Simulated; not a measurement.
Reactions of CH8BNO2Si (`COB(N)O[SiH3]`).

Isolated molecules relaxed with PBE0-D4/def2-TZVP; ΔE leaves out vibrations. CBS: MP2 limit from def2 TZ/QZ plus the TZ coupled-cluster correction, frozen cores. This one scheme is used for every species. Double bonds are as drawn, so ΔE can hold a change between cis and trans. Functionals use def2-TZVPP. def2 core potentials past Kr. For Br, In, Sn outer-core shells are correlated without core-valence functions, which leaves a few kJ/mol of doubt a bond. Scalar relativity is left out up to krypton. One conformer a species, not always the lowest.

| reaction | CCSD(T)/CBS(def2) (eV) |
| --- | --- |
| `COB(N)O[SiH3]` + `[NH2][AlH2]` → `[AlH2][NH][SiH3]` + `COB(N)O` | ? |
| `COB(N)O[SiH3]` + `CBCC` → `COB(C)N` + `CCBO[SiH3]` | -0.20 |
| `COB(N)O[SiH3]` + `B[SiH2]CN` → `NB(N)O[SiH3]` + `B[SiH2]COC` | ? |
| `COB(N)O[SiH3]` + `N=C(N)Br` → `COB(N)Br` + `N=C(N)O[SiH3]` | 0.07 |
| `COB(N)O[SiH3]` + `[NH2][Sn][O][SiH3]` → `NB(O[SiH3])O[SiH3]` + `C[O][Sn][NH2]` | 0.24 |
| `COB(N)O[SiH3]` + `F/C=C\CF` → `COB(F)O[SiH3]` + `NC/C=C\F` | ? |
| `COB(N)O[SiH3]` + `CBCO` → `OCB[SiH3]` + `COB(N)OC` | 2.22 |
| `COB(N)O[SiH3]` + `BCOC` → `COB(N)OC` + `BCO[SiH3]` | 0.21 |
| `COB(N)O[SiH3]` + `[SiH3]B(Cl)Cl` → `COB(N)[SiH3]` + `[SiH3]OB(Cl)Cl` | -0.11 |
| `COB(N)O[SiH3]` + `C[NH][InH2]` → `C[N](C)[InH2]` + `NB(O)O[SiH3]` | -0.30 |

**Question.** Fill in the missing values. (Estimate.)

**Answer.** The calculation gave: `COB(N)O[SiH3]` + `[NH2][AlH2]` → `[AlH2][NH][SiH3]` + `COB(N)O`: +0.38 eV; `COB(N)O[SiH3]` + `B[SiH2]CN` → `NB(N)O[SiH3]` + `B[SiH2]COC`: +0.36 eV; `COB(N)O[SiH3]` + `F/C=C\CF` → `COB(F)O[SiH3]` + `NC/C=C\F`: -0.64 eV.

Largest T1 diagnostic: 0.017, for `C[O][Sn][NH2]`.

Wall-clock times of runs on species here (6 to 14 atoms): PBE0-D4/def2-TZVPP single point (30 runs), 1.5 to 12 s each on 2 to 8 threads, plus one NVIDIA H100 GPU for 2 of the runs; PBE0-D4/def2-TZVP vibrational analysis (23 runs), 46 s to 4 min each on 2 to 8 threads. They ran on various AMD EPYC, Arm Neoverse and Intel Xeon processors (where recorded). Some hosts and some GPUs were shared, so the times are rough. The program was a development build.
